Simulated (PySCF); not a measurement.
Bonds: Ru1-C2, Ru1-C3, Ru1-C4, Ru1-C5, Ru1-C6, Ru1-C12, Ru1-C14, Ru1-C16, C2-C3, C2-C6, C3-C4, C4-C5, C5-C6, C12-O13, C14-O15, C16-F17, C16-F18, C16-F19. C2 carries H7; C3 carries H8; C4 carries H9; C5 carries H10; C6 carries H11.

Geometry: PBE0-D3(BJ)/def2-SVP; GIAO shifts from PySCF 2.14, gas phase, scalar relativity only through the core potential, averaged over equivalent atoms.

At PBE0/pcSseg-1 (def2-TZVP on Ru) (286 basis functions):
| atoms | δ (ppm) |
| --- | --- |
| C12/C14 | 223.3 |
| C16 | 163.8 |
| C2/C3/C4/C5/C6 | 93.0 |
| H7/H8/H9/H10/H11 | 5.20 |
| O13/O15 | 414.0 |
| F17/F18/F19 | 9.0 |

Chemical shifts δ = σref − σ; 13C (184.41 ppm) and 1H (31.27 ppm) vs TMS; H2O for 17O (334.56 ppm); CFCl3 for 19F (177.25 ppm), all at this level.

What do these become at B3LYP/pcSseg-1 (def2-TZVP on Ru)?

Results:


```json
{"atoms": "C12/C14", "δ at B3LYP/pcSseg-1 (def2-TZVP on Ru)": "223.4", "change": "+0.1"}
{"atoms": "C16", "δ at B3LYP/pcSseg-1 (def2-TZVP on Ru)": "168.0", "change": "+4.2"}
{"atoms": "C2/C3/C4/C5/C6", "δ at B3LYP/pcSseg-1 (def2-TZVP on Ru)": "93.9", "change": "+0.9"}
{"atoms": "H7/H8/H9/H10/H11", "δ at B3LYP/pcSseg-1 (def2-TZVP on Ru)": "5.13", "change": "-0.07"}
{"atoms": "O13/O15", "δ at B3LYP/pcSseg-1 (def2-TZVP on Ru)": "415.2", "change": "+1.2"}
{"atoms": "F17/F18/F19", "δ at B3LYP/pcSseg-1 (def2-TZVP on Ru)": "7.7", "change": "-1.3"}
```

Scale: 13C (σ = 179.24 ppm), 1H (σ = 31.38 ppm) vs TMS; H2O for 17O (σ = 334.04 ppm); 19F (σ = 171.94 ppm) vs CFCl3 (reference shieldings calculated alike).

The largest change is at C16 (carbon bonded to 3 F, Ru). Cost: 286 basis functions. The order of the carbon signals is the same at both levels.

Ru is described by an effective core potential, so it has no shielding of its own here; spin–orbit effects on the atoms bonded to it, which can be large, are absent, and the values of these neighbours are rough. The averaged C atoms aren't alike in the static structure (σ from 76 to 100 ppm); the average presumes fast exchange among these sites. Unscaled 19F shifts against computed CFCl3 carry errors that often reach 10 to 50 ppm. Unscaled 17O shifts of doubly bonded oxygen tend to come out too high, by tens of ppm or more. Experimental scales use liquid or dissolved standards, which lie at an offset from isolated H2O (liquid H2O: subtract about 36 ppm).

Wall-clock times with 19 atoms in the input: B3LYP/pcSseg-1 Ru:def2-TZVP NMR shielding, 30 s; PBE0/pcSseg-1 Ru:def2-TZVP NMR shielding, 38 s. They ran on 2 threads of AMD EPYC 9R45. Each time covers all that its run computed. The hosts were shared, so the times are rough.
